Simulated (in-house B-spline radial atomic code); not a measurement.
Radial electron density of Fr3+, [Xe] 4f14 5d10 6s2 6p4. Level of theory: scalar-relativistic (X2C) r2SCAN0, spin-polarised, spherical fractional occupations, Fermi nucleus of rms radius 5.6951 fm; calculated with a B-spline radial code for spherical atoms.

Caution: exact exchange at fractional occupations of open shells leaves self-interaction of up to several eV.

One-electron X2C: radii and densities carry no picture-change correction, so inner-shell <1/r> comes out high (for 1s by about 2 % at Z = 33, 5 % at 54, 10 % at 75, 30 % at 118) and <r> low.

Columns: r (bohr), 4πr²n(r) (electrons per bohr), bar.

```
 0.00023    4.561 #
0.000287    6.091 ##
0.000357    8.048 ##
0.000446    10.63 ###
0.000555     13.9 ####
0.000693    18.16 #####
0.000863    23.49 ######
 0.00108    30.33 ########
 0.00134    38.44 ##########
 0.00167    48.43 #############
 0.00209    60.44 ################
  0.0026    73.72 ###################
 0.00324    88.19 #######################
 0.00404    102.8 ###########################
 0.00504    116.1 ##############################
 0.00628    125.9 #################################
 0.00784    130.6 ##################################
 0.00977    128.7 ##################################
  0.0122    121.3 ################################
  0.0152    112.3 #############################
  0.0189    108.2 ############################
  0.0236    115.7 ##############################
  0.0294    135.5 ###################################
  0.0367    158.5 #########################################
  0.0457    168.2 ############################################
   0.057    155.9 #########################################
  0.0711    135.5 ###################################
  0.0887    133.6 ###################################
   0.111      153 ########################################
   0.138    156.8 #########################################
   0.172    124.8 #################################
   0.214    94.78 #########################
   0.267    101.3 ###########################
   0.333    110.8 #############################
   0.415    85.48 ######################
   0.518    49.91 #############
   0.645    34.92 #########
   0.805     30.2 ########
       1    21.72 ######
    1.25    12.52 ###
    1.56     7.52 ##
    1.94    4.835 #
    2.42    2.508 #
    3.02   0.8559 
    3.77   0.1689 
     4.7  0.01745 
    5.86 0.0008294 
     7.3 1.523e-05
```

On this grid the curve has 4 maxima, near 0.00784, 0.0457, 0.138, 0.333 bohr.

The 6p up radial function P(r) = rR(r), positive near the nucleus:

```json
{"r (bohr)": "0.000555", "P": "0.001031"}
{"r (bohr)": "0.000863", "P": "0.001891"}
{"r (bohr)": "0.00134", "P": "0.00352"}
{"r (bohr)": "0.00209", "P": "0.006685"}
{"r (bohr)": "0.00324", "P": "0.01266"}
{"r (bohr)": "0.00504", "P": "0.02391"}
{"r (bohr)": "0.00784", "P": "0.04396"}
{"r (bohr)": "0.0122", "P": "0.07619"}
{"r (bohr)": "0.0189", "P": "0.1175"}
{"r (bohr)": "0.0294", "P": "0.1463"}
{"r (bohr)": "0.0457", "P": "0.1072"}
{"r (bohr)": "0.0711", "P": "-0.04587"}
{"r (bohr)": "0.111", "P": "-0.1963"}
{"r (bohr)": "0.172", "P": "-0.0465"}
{"r (bohr)": "0.267", "P": "0.2689"}
{"r (bohr)": "0.415", "P": "0.03442"}
{"r (bohr)": "0.645", "P": "-0.4279"}
{"r (bohr)": "1", "P": "-0.006782"}
{"r (bohr)": "1.56", "P": "0.746"}
{"r (bohr)": "2.42", "P": "0.6802"}
{"r (bohr)": "3.77", "P": "0.1921"}
{"r (bohr)": "5.86", "P": "0.01319"}
```

The run behind this took 1 s of wall time on one thread (processor not recorded).
